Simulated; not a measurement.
```yaml
crystal:
  periodic: [false, false, false]
  atoms:
    - {symbol: Si, position_ang: [-0.000895, -3.602546, -0.962610]}
    - {symbol: C, position_ang: [-0.003263, -3.583614, 0.942405]}
    - {symbol: C, position_ang: [-0.000547, -1.804187, -1.573436]}
    - {symbol: Si, position_ang: [-1.550981, -0.895441, -0.954122]}
    - {symbol: Si, position_ang: [-0.001059, -1.807493, 1.604449]}
    - {symbol: C, position_ang: [-1.527652, -0.880038, 0.960296]}
    - {symbol: C, position_ang: [-1.560730, 0.900872, -1.575626]}
    - {symbol: Si, position_ang: [-3.118634, 1.800940, -0.967545]}
    - {symbol: Si, position_ang: [-1.566137, 0.906516, 1.602279]}
    - {symbol: C, position_ang: [-3.102845, 1.795202, 0.937507]}
    - {symbol: Si, position_ang: [1.550536, -0.896715, -0.954061]}
    - {symbol: C, position_ang: [1.526741, -0.881927, 0.960385]}
    - {symbol: C, position_ang: [1.561494, 0.899552, -1.575728]}
    - {symbol: Si, position_ang: [0.000782, 1.789924, -0.955655]}
    - {symbol: Si, position_ang: [1.567525, 0.904610, 1.602274]}
    - {symbol: C, position_ang: [0.001193, 1.763903, 0.958838]}
    - {symbol: Si, position_ang: [3.119388, 1.799728, -0.967791]}
    - {symbol: C, position_ang: [3.105781, 1.790519, 0.937267]}
    - {symbol: H, position_ang: [-1.220123, -4.319154, -1.486197]}
    - {symbol: H, position_ang: [1.220474, -4.318123, -1.482634]}
    - {symbol: H, position_ang: [-0.897753, -4.116271, 1.330010]}
    - {symbol: H, position_ang: [0.887614, -4.120552, 1.332347]}
    - {symbol: H, position_ang: [-0.000568, -1.791899, -2.686699]}
    - {symbol: H, position_ang: [-2.788908, -1.610059, -1.439925]}
    - {symbol: H, position_ang: [-0.001026, -1.815092, 3.114370]}
    - {symbol: H, position_ang: [-2.436133, -1.403933, 1.332709]}
    - {symbol: H, position_ang: [-1.548498, 0.893452, -2.688880]}
    - {symbol: H, position_ang: [-4.348513, 1.100604, -1.488290]}
    - {symbol: H, position_ang: [-3.128970, 3.214693, -1.492379]}
    - {symbol: H, position_ang: [-1.574604, 0.912039, 3.112190]}
    - {symbol: H, position_ang: [-4.013163, 1.291497, 1.326911]}
    - {symbol: H, position_ang: [-3.118510, 2.836468, 1.324228]}
    - {symbol: H, position_ang: [2.788121, -1.612072, -1.439690]}
    - {symbol: H, position_ang: [2.434635, -1.406904, 1.332720]}
    - {symbol: H, position_ang: [1.549309, 0.891928, -2.688978]}
    - {symbol: H, position_ang: [0.001361, 3.219011, -1.442401]}
    - {symbol: H, position_ang: [1.576033, 0.910561, 3.112184]}
    - {symbol: H, position_ang: [0.001800, 2.813049, 1.330057]}
    - {symbol: H, position_ang: [4.349443, 1.102090, -1.491726]}
    - {symbol: H, position_ang: [3.127214, 3.214573, -1.489703]}
    - {symbol: H, position_ang: [4.015039, 1.283333, 1.324672]}
    - {symbol: H, position_ang: [3.125060, 2.830978, 1.325988]}
basis:
  gaussian: {orbitals: def2-TZVP, fitting: {mean_field: def2-universal-jkfit}}
hamiltonian: {xc: {name: wB97M-V}}
scf: {omitted_lower_state_checks: [starts]}
```

```sh
$ dft run in.yaml --threads 2 --pin off --events-out ev --progress --plain --max-ram 32768MiB --backend cuda --devices 0, --max-vram 18GiB
```

Output, abridged:

```
Functional definition: wB97M-V
2259 factors; integrals over basis functions are off by at most 5.5e-1 eV
2259 factors; integrals over basis functions are off by at most 3.6e-7 eV
mean field evaluation 1: about -80604.1968 eV, gradient 1.0e2 eV
mean field evaluation 2: about -80608.4867 eV, gradient 8.8e1 eV
mean field evaluation 4: about -80626.8348 eV, gradient 4.6e0 eV
mean field evaluation 8: about -80626.9019 eV, gradient 6.5e-2 eV
mean field evaluation 16: about -80626.9019 eV, gradient 3.8e-5 eV
mean field -80626.90194572 eV, -2962.9839956281 hartree, gradient 3.8e-5 eV, S^2 0.000000; 0 other end points of the search recorded, 0 dependent functions left out
reference -80626.90204877 eV, -2962.9839994154 hartree; 102, 102 occupied and 654, 654 virtual orbitals, 2259 factors
Total energy: -80626.90204877 eV, -2962.9839994154 hartree
Checks for a lower state left out: starts
```

Run time 12 s (2 threads of AMD EPYC 7R13 on a shared host and a share (18 GiB) of an NVIDIA H100 80GB HBM3), peak host memory 1.4 GiB.
